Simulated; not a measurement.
Species: the radium ion Ra86+. Configuration: [He]. All-electron calculation, scalar-relativistic Kohn-Sham, PBEsol, spin-polarised, spherical densities, finite nucleus; Fermi nuclear charge, rms radius 5.7211 fm. Program: a radial shooting solver on a logarithmic mesh with Libxc functionals.

Unscreened Slater integrals over Kohn-Sham orbitals (hartree). They are taken over the spin-up orbitals. Empty in this configuration: 2s.

\begin{tabular}{lr}
integral & value \\ \hline
F0(1s,1s) & 66.038 \\
F0(1s,2s) & 22.050 \\
G0(1s,2s) & 2.4270 \\
F0(2s,2s) & 15.455 \\
\end{tabular}

Run time: the calculation behind this took 0.07 s on one thread (processor not recorded).
